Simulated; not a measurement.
Values are calculated unless marked as measured or tabulated.
All-electron atom: Ts I in [Rn] 5f14 6d10 7s2 7p3 7d2 (a chosen configuration; the ground configuration is not known). Code: a radial shooting solver on a logarithmic mesh with Libxc functionals. Model: Dirac Kohn-Sham, LDA (Slater exchange, Perdew-Wang correlation), spin-unpolarised, spherical densities, finite nucleus; open shells fill j = l - 1/2 first; Fermi nuclear charge, rms radius 6.13 fm (estimated from 0.836 A^(1/3) + 0.57 fm).

Normalised radial functions P(r) = r R(r) (large component), r in bohr:

| r | 6d5/2 | 7p1/2 | 7p3/2 |
|---|---|---|---|
| 0.001427 | 0.0001 | 0.0321 | 0.0025 |
| 0.002013 | 0.0002 | 0.0406 | 0.0046 |
| 0.002839 | 0.0004 | 0.0514 | 0.0081 |
| 0.004005 | 0.0011 | 0.0649 | 0.0140 |
| 0.005649 | 0.0027 | 0.0810 | 0.0235 |
| 0.007969 | 0.0066 | 0.0979 | 0.0378 |
| 0.01124 | 0.0156 | 0.1106 | 0.0568 |
| 0.01586 | 0.0351 | 0.1087 | 0.0768 |
| 0.02237 | 0.0735 | 0.0769 | 0.0872 |
| 0.03155 | 0.1383 | 0.0034 | 0.0694 |
| 0.0445 | 0.2214 | -0.0960 | 0.0073 |
| 0.06277 | 0.2722 | -0.1505 | -0.0806 |
| 0.08855 | 0.1894 | -0.0642 | -0.1132 |
| 0.1249 | -0.0815 | 0.1350 | -0.0075 |
| 0.1762 | -0.3473 | 0.1836 | 0.1444 |
| 0.2485 | -0.2089 | -0.0900 | 0.0814 |
| 0.3506 | 0.3216 | -0.2768 | -0.1705 |
| 0.4945 | 0.4908 | 0.0677 | -0.1475 |
| 0.692 | -0.1149 | 0.4152 | 0.2050 |
| 0.9761 | -0.8478 | 0.0890 | 0.3055 |
| 1.377 | -0.9525 | -0.5672 | -0.1090 |
| 1.942 | -0.5701 | -0.8060 | -0.5756 |
| 2.74 | -0.2009 | -0.5544 | -0.6661 |
| 3.864 | -0.0391 | -0.2162 | -0.4318 |
| 5.451 | -0.0036 | -0.0452 | -0.1673 |
| 7.689 | -0.0001 | -0.0043 | -0.0353 |
| 10.85 | 0.0000 | -0.0001 | -0.0033 |
| 15.3 | 0.0000 | 0.0000 | -0.0001 |
| 21.58 | 0.0000 | 0.0000 | 0.0000 |

6d5/2: eigenvalue -33.439 eV, 3 radial nodes at r = 0.114, 0.288, 0.660 bohr, <r> = 1.39 bohr, 90 % of the charge inside 2.03 bohr. 7p1/2: eigenvalue -17.655 eV, 5 radial nodes at r = 0.0319, 0.0996, 0.227, 0.472, 1.02 bohr, <r> = 2.14 bohr, 90 % of the charge inside 3.10 bohr. 7p3/2: eigenvalue -8.953 eV, 5 radial nodes at r = 0.0459, 0.127, 0.279, 0.576, 1.28 bohr, <r> = 2.89 bohr, 90 % of the charge inside 4.24 bohr.

Timing: the calculation behind this took 0.3 s on one thread (processor not recorded).
